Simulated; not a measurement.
All-electron atom: Ac in [Rn] 5f3 (not the ground configuration).

All-electron calculation, scalar-relativistic Kohn-Sham, LDA (Slater exchange, Perdew-Wang correlation), spin-unpolarised, spherical densities, finite nucleus; Fermi nuclear charge, rms radius 5.6697 fm. Program: a radial shooting solver on a logarithmic mesh with Libxc functionals.

Energy parts (hartree):
total: -25678.0042
kinetic: 29765.6477
electron-nucleus: -64651.6695
Hartree: 9639.8863
exchange-correlation: -431.8687

Orbitals (lengths in bohr, moments of r in powers of bohr; r(90%) holds 90 % of the orbital's charge):
orbital  occ.  eigenvalue (hartree)      <r^2>      <r>   <1/r>  r(90%)
1s          2             -3928.795  0.0002876  0.01434   115.6  0.0265
2s          2             -725.3778   0.004316  0.06025   27.23  0.0940
2p          6             -609.7846   0.003792  0.05564   23.15  0.0910
3s          2             -180.8241    0.02765   0.1554   10.06   0.228
3p          6             -148.4354    0.02928   0.1588   8.905   0.238
3d         10             -118.7465    0.02432   0.1443   8.296   0.223
4s          2             -44.83697     0.1289   0.3380   4.379   0.484
4p          6             -34.23518     0.1494   0.3628   3.883   0.524
4d         10             -23.04111     0.1641   0.3775   3.506   0.559
4f         14             -10.98786     0.1688   0.3788   3.154   0.590
5s          2              -9.57096     0.5701   0.7141   1.946    1.01
5p          6              -6.36083     0.7282   0.8053   1.680    1.15
5d         10              -2.88004      1.060   0.9648   1.368    1.41
6s          2              -1.48203      2.937    1.620  0.8077    2.31
6p          6              -0.75633      4.616    2.023  0.6353    2.94
5f          3              -0.01440      59.94    5.846  0.3939    13.3

The highest occupied level is 5f at -0.392 eV. The density falls to 0.001 e/bohr^3 at r = 4.49 bohr. The electron density at the nucleus is 5.286e+06 e/bohr^3 (large components only). Summed over all electrons, <r^2> = 235.2 bohr^2, which gives a Langevin (diamagnetic) susceptibility term of -186 x 10^-6 cm^3/mol.

The run behind this needed 0.38 s of wall time on one thread (processor not recorded).
